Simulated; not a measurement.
ClH4N2Si (`[NH][SiH](N)Cl`) radical. The species carries charge 0 and has multiplicity 2.

Z-matrix (Å, degrees):
```
Si
N 1 1.696
Cl 1 2.070 2 114.7
N 1 1.737 2 111.9 3 118.8
H 1 1.473 2 107.3 3 -119.1
H 2 1.006 1 121.0 3 100.7
H 2 1.006 1 123.5 3 -58.1
H 4 1.022 1 114.1 2 -58.7
```

(1) List the harmonic frequencies (cm⁻¹, unscaled) at PBE0-D4/def2-TZVP. (Best estimate.)

(2) Is this a minimum?

(3) Give the ideal-gas thermochemistry at 298.15 K and 1 bar (rigid rotor, harmonic oscillator; point group C1, symmetry number 1).

(4) And at 400, 500, 600, 800 and 1000 K?

Answers

(1) The program gave: 166, 177, 232, 283, 301, 348, 514, 698, 747, 817, 867, 895, 937, 1576, 2285, 3496, 3615, 3713.

(2) Yes, all 18 modes are real.

(3) Zero-point energy 129.6 kJ/mol; H(298) − E = 149.0 kJ/mol; entropy 333.9 J/(mol·K), of which translation 165.7, rotation 109.6, vibration 52.8, electronic 5.8; G(298) − E = 49.5 kJ/mol.

(4) 
```csv
T (K),H − E (kJ/mol),S (J/mol/K),G − E (kJ/mol)
400,159.8,364.8,13.8
500,171.5,391.0,-24.0
600,184.1,413.9,-64.2
800,211.1,452.7,-151.0
1000,239.9,484.8,-244.9
```

Wall-clock times of runs on this molecule (8 atoms): PBE0-D4/def2-TZVP relaxation, 65 s; PBE0-D4/def2-TZVP vibrational analysis, 86 s. They ran on 4 threads of Arm Neoverse V1. The hosts were shared, so the times are rough. The program was a development build.
